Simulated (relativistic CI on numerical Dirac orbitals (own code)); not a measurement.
**Inner-shell lines of Lv LXXXV**

Calculated at this level of theory: Dirac-Coulomb-Breit CI, KLI orbitals optimised for each configuration, model QED (radiative potential, 1s self-energy scaled to tabulated hydrogen-like ionisation energies up to Z = 110 and extrapolated), valence Slater integrals scaled by 0.85 (own radial code, finite nucleus).

Configurations in the expansion (outside the closed core [Ar]): 3d10 4s2 4p2, 3d9 4s2 4p3, 3d9 4s2 4p2 4f, 3d9 4s2 4p2 5p, 3d9 4s 4p4, 3d10 4s 4p3. Levels of other configurations are missing.

The table holds the strongest lines. The upper levels have an inner-shell vacancy. Auger decay, open to those above the ionisation limit, is not computed, and radiative decays to configurations outside the model are missing too. Absolute energies can be off by a few tenths of a per cent, and at this charge the scaling can make term splittings too narrow, so close lines can change order. LS names give the leading component, which can be well under half, for lower levels too. Brackets number the levels in order of energy.

| E (eV) | Upper | Lower | A (s⁻¹) | gA (s⁻¹) |
| --- | --- | --- | --- | --- |
| 4790.2 | 3d9 4s2 4p3 3F°_3 [21] | 3d10 4s2 4p2 1D_2 [3] | 7.51e+13 | 5.26e+14 |
| 4798.6 | 3d9 4s2 4p3 3D°_2 [73] | 3d10 4s2 4p2 3P_2 [6] | 8.55e+13 | 4.28e+14 |
| 4799.1 | 3d9 4s2 4p3 3F°_3 [74] | 3d10 4s2 4p2 3P_2 [6] | 7.96e+13 | 5.58e+14 |
| 5433.7 | 3d9 4s2 4p3 3D°_3 [43] | 3d10 4s2 4p2 1D_2 [3] | 8.28e+13 | 5.79e+14 |
| 5434.0 | 3d9 4s2 4p3 3D°_2 [39] | 3d10 4s2 4p2 3P_1 [2] | 7.64e+13 | 3.82e+14 |
| 5445.4 | 3d9 4s2 4p3 3D°_3 [177] | 3d10 4s2 4p2 3P_2 [6] | 7.68e+13 | 5.37e+14 |
| 6384.3 | 3d9 4s2 4p2 4f 3D°_1 [169] | 3d10 4s2 4p2 1D_2 [3] | 1.57e+14 | 4.72e+14 |
| 6384.7 | 3d9 4s2 4p2 4f 3D°_1 [35] | 3d10 4s2 4p2 3P_0 [1] | 2.62e+15 | 7.85e+15 |
| 6389.7 | 3d9 4s2 4p2 4f 3D°_2 [168] | 3d10 4s2 4p2 3P_1 [2] | 2.56e+15 | 1.28e+16 |
| 6390.0 | 3d9 4s2 4p2 4f 1D°_2 [171] | 3d10 4s2 4p2 1D_2 [3] | 2.59e+15 | 1.30e+16 |
| 6390.5 | 3d9 4s2 4p2 4f 3D°_1 [169] | 3d10 4s2 4p2 3P_1 [2] | 2.48e+15 | 7.43e+15 |
| 6390.6 | 3d9 4s2 4p2 4f 1F°_3 [172] | 3d10 4s2 4p2 1D_2 [3] | 2.60e+15 | 1.82e+16 |
| 6393.1 | 3d9 4s2 4p2 4f 1P°_1 [173] | 3d10 4s2 4p2 1D_2 [3] | 2.49e+15 | 7.47e+15 |
| 6394.7 | 3d9 4s2 4p2 4f 3P°_0 [170] | 3d10 4s2 4p2 3P_1 [2] | 2.60e+15 | 2.60e+15 |
| 6395.2 | 3d9 4s2 4p2 4f 3D°_3 [342] | 3d10 4s2 4p2 3P_2 [6] | 2.62e+15 | 1.83e+16 |
| 6397.0 | 3d9 4s2 4p2 4f 1P°_1 [345] | 3d10 4s2 4p2 1S_0 [7] | 2.58e+15 | 7.75e+15 |
| 6397.5 | 3d9 4s2 4p2 4f 3P°_2 [343] | 3d10 4s2 4p2 3P_2 [6] | 2.63e+15 | 1.32e+16 |
| 6398.5 | 3d9 4s2 4p2 4f 3P°_1 [344] | 3d10 4s2 4p2 3P_2 [6] | 2.60e+15 | 7.79e+15 |
| 6399.3 | 3d9 4s2 4p2 4f 1P°_1 [173] | 3d10 4s2 4p2 3P_1 [2] | 1.50e+14 | 4.49e+14 |
| 6856.4 | 3d9 4s2 4p2 4f 3D°_1 [57] | 3d10 4s2 4p2 3P_0 [1] | 2.65e+15 | 7.96e+15 |
| 6857.2 | 3d9 4s2 4p2 4f 3D°_2 [213] | 3d10 4s2 4p2 1D_2 [3] | 7.01e+14 | 3.51e+15 |
| 6860.1 | 3d9 4s2 4p2 4f 3D°_1 [210] | 3d10 4s2 4p2 3P_1 [2] | 5.05e+14 | 1.51e+15 |
| 6862.3 | 3d9 4s2 4p2 4f 3D°_1 [211] | 3d10 4s2 4p2 3P_1 [2] | 2.14e+15 | 6.41e+15 |
| 6862.9 | 3d9 4s2 4p2 4f 1F°_3 [216] | 3d10 4s2 4p2 1D_2 [3] | 2.58e+15 | 1.80e+16 |
| 6863.2 | 3d9 4s2 4p2 4f 3F°_2 [382] | 3d10 4s2 4p2 3P_2 [6] | 1.26e+14 | 6.32e+14 |
| 6863.5 | 3d9 4s2 4p2 4f 3D°_2 [213] | 3d10 4s2 4p2 3P_1 [2] | 1.89e+15 | 9.45e+15 |
| 6864.3 | 3d9 4s2 4p2 4f 3P°_0 [214] | 3d10 4s2 4p2 3P_1 [2] | 2.65e+15 | 2.65e+15 |
| 6865.5 | 3d9 4s2 4p2 4f 3P°_2 [218] | 3d10 4s2 4p2 1D_2 [3] | 1.95e+15 | 9.75e+15 |
| 6868.5 | 3d9 4s2 4p2 4f 1P°_1 [219] | 3d10 4s2 4p2 1D_2 [3] | 2.67e+15 | 8.00e+15 |
| 6869.6 | 3d9 4s2 4p2 4f 3G°_3 [383] | 3d10 4s2 4p2 3P_2 [6] | 4.57e+14 | 3.20e+15 |
| 6870.9 | 3d9 4s2 4p2 4f 3P°_1 [384] | 3d10 4s2 4p2 3P_2 [6] | 2.61e+15 | 7.82e+15 |
| 6871.8 | 3d9 4s2 4p2 4f 3P°_2 [218] | 3d10 4s2 4p2 3P_1 [2] | 6.49e+14 | 3.24e+15 |
| 6871.9 | 3d9 4s2 4p2 4f 3P°_2 [385] | 3d10 4s2 4p2 3P_2 [6] | 2.49e+15 | 1.24e+16 |
| 6872.5 | 3d9 4s2 4p2 4f 3D°_1 [389] | 3d10 4s2 4p2 1S_0 [7] | 2.47e+15 | 7.41e+15 |
| 6873.3 | 3d9 4s2 4p2 4f 3D°_3 [387] | 3d10 4s2 4p2 3P_2 [6] | 2.16e+15 | 1.51e+16 |

Cost: the run behind this needed 2.4 s of wall time on one thread (processor not recorded).
